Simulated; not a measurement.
Values are calculated unless marked as measured or tabulated.
All-electron atom: Cf4+ in [Rn] 5f8.

Level of theory: scalar-relativistic Kohn-Sham, r2SCAN, spin-polarised, spherical densities, finite nucleus; open shells are filled with parallel spins first (spin-orbit coupling, left out, can overturn this in heavy ions); meta-GGA in the generalised Kohn-Sham scheme; Fermi nuclear charge, rms radius 5.84 fm (estimated from 0.836 A^(1/3) + 0.57 fm) (a radial shooting solver on a logarithmic mesh with Libxc functionals).

Energy parts (hartree):
part                       energy
total                 -32914.0256
kinetic                39790.7273
electron-nucleus      -84156.1861
Hartree                11980.1628
exchange-correlation    -528.7295

Orbitals (lengths in bohr, moments of r in powers of bohr; <r^-3> diverges for s and p1/2):
[
 {"orbital": "1s down", "occ.": "1", "eigenvalue (hartree)": "-4986.121", "<r^-3>": "-", "<r>": "0.01240", "<r^4>": "1.390e-07"},
 {"orbital": "1s up", "occ.": "1", "eigenvalue (hartree)": "-4986.121", "<r^-3>": "-", "<r>": "0.01240", "<r^4>": "1.390e-07"},
 {"orbital": "2s down", "occ.": "1", "eigenvalue (hartree)": "-958.4448", "<r^-3>": "-", "<r>": "0.05198", "<r^4>": "0.00001841"},
 {"orbital": "2s up", "occ.": "1", "eigenvalue (hartree)": "-958.4447", "<r^-3>": "-", "<r>": "0.05198", "<r^4>": "0.00001841"},
 {"orbital": "2p up", "occ.": "3", "eigenvalue (hartree)": "-777.7381", "<r^-3>": "62490", "<r>": "0.04935", "<r^4>": "0.00001796"},
 {"orbital": "2p down", "occ.": "3", "eigenvalue (hartree)": "-777.7377", "<r^-3>": "62490", "<r>": "0.04935", "<r^4>": "0.00001796"},
 {"orbital": "3s up", "occ.": "1", "eigenvalue (hartree)": "-248.7379", "<r^-3>": "-", "<r>": "0.1342", "<r^4>": "0.0006463"},
 {"orbital": "3s down", "occ.": "1", "eigenvalue (hartree)": "-248.6925", "<r^-3>": "-", "<r>": "0.1342", "<r^4>": "0.0006461"},
 {"orbital": "3p up", "occ.": "3", "eigenvalue (hartree)": "-199.1588", "<r^-3>": "15570", "<r>": "0.1400", "<r^4>": "0.0008124"},
 {"orbital": "3p down", "occ.": "3", "eigenvalue (hartree)": "-199.1107", "<r^-3>": "15570", "<r>": "0.1400", "<r^4>": "0.0008122"},
 {"orbital": "3d up", "occ.": "5", "eigenvalue (hartree)": "-160.1063", "<r^-3>": "1621", "<r>": "0.1279", "<r^4>": "0.0006347"},
 {"orbital": "3d down", "occ.": "5", "eigenvalue (hartree)": "-160.0695", "<r^-3>": "1622", "<r>": "0.1279", "<r^4>": "0.0006344"},
 {"orbital": "4s up", "occ.": "1", "eigenvalue (hartree)": "-67.26028", "<r^-3>": "-", "<r>": "0.2888", "<r^4>": "0.01261"},
 {"orbital": "4s down", "occ.": "1", "eigenvalue (hartree)": "-67.23984", "<r^-3>": "-", "<r>": "0.2888", "<r^4>": "0.01262"},
 {"orbital": "4p up", "occ.": "3", "eigenvalue (hartree)": "-51.05475", "<r^-3>": "4239", "<r>": "0.3136", "<r^4>": "0.01809"},
 {"orbital": "4p down", "occ.": "3", "eigenvalue (hartree)": "-51.04246", "<r^-3>": "4234", "<r>": "0.3136", "<r^4>": "0.01809"},
 {"orbital": "4d up", "occ.": "5", "eigenvalue (hartree)": "-36.10927", "<r^-3>": "407.9", "<r>": "0.3245", "<r^4>": "0.02238"},
 {"orbital": "4d down", "occ.": "5", "eigenvalue (hartree)": "-36.09320", "<r^-3>": "407.5", "<r>": "0.3245", "<r^4>": "0.02235"},
 {"orbital": "4f up", "occ.": "7", "eigenvalue (hartree)": "-20.83741", "<r^-3>": "93.31", "<r>": "0.3157", "<r^4>": "0.02344"},
 {"orbital": "4f down", "occ.": "7", "eigenvalue (hartree)": "-20.80069", "<r^-3>": "93.24", "<r>": "0.3156", "<r^4>": "0.02335"},
 {"orbital": "5s up", "occ.": "1", "eigenvalue (hartree)": "-16.74532", "<r^-3>": "-", "<r>": "0.5920", "<r^4>": "0.2136"},
 {"orbital": "5s down", "occ.": "1", "eigenvalue (hartree)": "-16.62133", "<r^-3>": "-", "<r>": "0.5897", "<r^4>": "0.2105"},
 {"orbital": "5p up", "occ.": "3", "eigenvalue (hartree)": "-11.62819", "<r^-3>": "1056", "<r>": "0.6682", "<r^4>": "0.3556"},
 {"orbital": "5p down", "occ.": "3", "eigenvalue (hartree)": "-11.45699", "<r^-3>": "1071", "<r>": "0.6655", "<r^4>": "0.3509"},
 {"orbital": "5d up", "occ.": "5", "eigenvalue (hartree)": "-6.55456", "<r^-3>": "85.96", "<r>": "0.7708", "<r^4>": "0.6784"},
 {"orbital": "5d down", "occ.": "5", "eigenvalue (hartree)": "-6.35130", "<r^-3>": "87.18", "<r>": "0.7688", "<r^4>": "0.6780"},
 {"orbital": "6s up", "occ.": "1", "eigenvalue (hartree)": "-3.78101", "<r^-3>": "-", "<r>": "1.268", "<r^4>": "4.540"},
 {"orbital": "6s down", "occ.": "1", "eigenvalue (hartree)": "-3.63115", "<r^-3>": "-", "<r>": "1.288", "<r^4>": "4.874"},
 {"orbital": "6p up", "occ.": "3", "eigenvalue (hartree)": "-2.47544", "<r^-3>": "190.3", "<r>": "1.536", "<r^4>": "9.984"},
 {"orbital": "6p down", "occ.": "3", "eigenvalue (hartree)": "-2.37868", "<r^-3>": "177.5", "<r>": "1.566", "<r^4>": "10.81"},
 {"orbital": "5f up", "occ.": "7", "eigenvalue (hartree)": "-1.87423", "<r^-3>": "11.13", "<r>": "1.068", "<r^4>": "3.363"},
 {"orbital": "5f down", "occ.": "1", "eigenvalue (hartree)": "-1.68083", "<r^-3>": "10.85", "<r>": "1.094", "<r^4>": "3.922"},
 {"orbital": "6d up", "occ.": "0", "eigenvalue (hartree)": "-1.27877", "<r^-3>": "10.29", "<r>": "2.100", "<r^4>": "37.34"},
 {"orbital": "6d down", "occ.": "0", "eigenvalue (hartree)": "-1.21987", "<r^-3>": "9.731", "<r>": "2.140", "<r^4>": "40.70"},
 {"orbital": "7s up", "occ.": "0", "eigenvalue (hartree)": "-1.18821", "<r^-3>": "-", "<r>": "2.778", "<r^4>": "101.6"},
 {"orbital": "7s down", "occ.": "0", "eigenvalue (hartree)": "-1.13794", "<r^-3>": "-", "<r>": "2.830", "<r^4>": "111.6"}
]

The highest occupied level is 5f down at -45.738 eV. Summed over all electrons, <r^2> = 45.25 bohr^2, which gives a Langevin (diamagnetic) susceptibility term of -35.8 x 10^-6 cm^3/mol. The spin density at the nucleus is -11.1 e/bohr^3 (1s 0.2, 2s -2.4, 3s -44.5, 4s 57.1, 5s -167.0, 6s 145.5).

Timing: the run behind this took 0.42 s on one thread (processor not recorded).
